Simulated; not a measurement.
Gas-phase electronic energies from the program, PBE0-D4/def2-TZVP geometries. CCSD(T)/CBS is the MP2 limit (def2-TZVPP, def2-QZVPP) plus CCSD(T) − MP2 in def2-TZVPP, frozen cores. This one scheme is used for every species. Functionals use def2-TZVPP. Each species was taken in one conformer, which may not be the lowest.

Reaction (formal exchange of groups at the Si–N bond): `N[SiH2]OCF` + CH₄ → `C[SiH2]OCF` + NH₃

Q: Is it downhill or uphill in electronic energy at CCSD(T)/CBS, and by how much? (Estimate.)

A: The calculation gave: Uphill: ΔE = +15.2 kcal/mol.

Q: What do these levels give: LDA (SPW92), B2PLYP, BLYP, r2SCAN, CAM-B3LYP, HF/CBS(def2)? (Best estimate.)

A: the program gave: LDA (SPW92) 15.0, B2PLYP 16.2, BLYP 15.9, r2SCAN 15.4, CAM-B3LYP 16.6, HF/CBS(def2) 17.7 kcal/mol.

Q: What do rigid-rotor, harmonic-oscillator terms from PBE0-D4/def2-TZVP frequencies (298.15 K, 1 bar) make of the CCSD(T)/CBS value? (Estimate.)

A: Computed: ΔZPE = +0.1 kcal/mol, ΔH = +15.3 kcal/mol, ΔS = 8 J/(mol·K), ΔG = +14.7 kcal/mol.

Largest T1 diagnostic among the species: 0.011.

Leaving LDA and LC-ωPBE aside and taking each functional with its dispersion term where it has one, the values, not all of them listed here, spread over 2.7 kcal/mol, from revPBE-D4 to BHLYP-D4. LDA lies +0.7 kcal/mol from PBE without D4. From BLYP to BHLYP (50 % exact exchange), in def2-TZVPP and without D4, ΔE moves by +1.0 kcal/mol.

Wall times of runs on species here (4 to 12 atoms): revPBE-D4/def2-TZVPP single point (4 runs), 0.25 to 2 s each; BHLYP-D4/def2-TZVPP single point (4 runs), 0.25 to 3 s each; PBE0-D4/def2-TZVP relaxation (4 runs), 0.85 to 28 s each; PBE0-D4/def2-TZVP vibrational analysis (4 runs), 1.7 s to 2.8 min each. They ran on 2 to 4 threads of various AMD EPYC and Intel Xeon processors (where recorded). Some hosts were shared with other jobs. The program was a development build.
